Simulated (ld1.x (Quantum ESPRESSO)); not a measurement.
**Logarithmic derivatives: Am, TM semilocal**

* Element: Am
* Generator: ld1.x (Quantum ESPRESSO) 7.5
* Type: norm-conserving Troullier–Martins (semilocal form)
* Functional: PBEsol
* Relativity: scalar-relativistic
* Frozen core: [Xe] 4f14 5d10 6s2
* Valence charge: 15
* Reference configuration: 5f6.5 6p6 6d0.5 7s2 7p0
* Partial waves: 6p (bound): rc 2.55 bohr; 6d (bound): rc 4.15 bohr; 5f (bound): rc 1.35 bohr; 7s (bound): rc 3.55 bohr
* Local potential: the s channel
* Core correction: none

The phase is arctan(r·u′/u) with u = r·R(r), unwrapped; energies in Ry, scanned from -4 to 5 Ry. A pole is an energy at which the radial function vanishes at the test radius. The pseudo phase is shifted by a multiple of π to meet the all-electron one at the reference energy, and phase errors are pseudo minus all-electron; the curves can meet again beyond the range given. Levels narrower than the energy grid can be missing from the lists of poles. Where the grid stepped over a known ghost or core level, its pole and its step of π were put in at the level’s energy. n/a: not evaluated, since a narrow level or a reset projector energy made the automatic matching unsafe.

Q: For each channel, where are the poles, and over which energies does the pseudopotential scatter like the atom?

A:

```tsv
channel	radius (bohr)	reference energy (Ry)	poles, all-electron	poles, pseudo	unbroken range about the reference energy with phases within 0.05 rad	phase error 1 Ry above the reference energy (rad)
s	4.49	-0.31	-3.86, 0.13, 3.01	0.12, 2.35, 4.77	-3.9 to 0.8	-0.026
p	4.49	-1.78	-1.76, 0.90, 4.12	-1.76, 0.78, 3.53	below -0.2	-0.002
d	4.49	-0.12	0.07, 2.21	0.07, 2.24	below 0.7	+0.148
f	4.49	-0.31	1.59, 4.26	1.59, 4.28	n/a	n/a
```

Phases in the f channel:

```csv
E (Ry),all-electron,pseudo
-4.00,1.463,1.463
-3.76,1.460,1.460
-3.52,1.456,1.456
-3.28,1.453,1.453
-3.04,1.448,1.448
-2.80,1.444,1.444
-2.56,1.439,1.439
-2.32,1.433,1.433
-2.08,1.426,1.426
-1.84,1.418,1.418
-1.60,1.409,1.409
-1.36,1.397,1.397
-1.12,1.383,1.383
-0.88,1.365,1.365
-0.64,1.339,1.339
-0.40,1.279,1.279
-0.16,-1.848,-1.848
0.08,-1.937,-1.937
0.32,-2.102,-2.102
0.56,-2.606,-2.605
0.80,-3.890,-3.888
1.04,-4.426,-4.425
1.28,-4.601,-4.601
1.52,-4.693,-4.692
1.76,-4.760,-4.759
2.00,-4.825,-4.824
2.24,-4.915,-4.913
2.48,-5.104,-5.097
2.72,-5.927,-5.883
2.96,-7.326,-7.309
3.20,-7.619,-7.614
3.44,-7.722,-7.719
3.68,-7.777,-7.775
3.92,-7.814,-7.813
4.16,-7.843,-7.842
4.40,-7.868,-7.867
4.64,-7.893,-7.891
4.88,-7.920,-7.918
```

The run behind this took 5.3 s of wall time on one thread (processor not recorded).
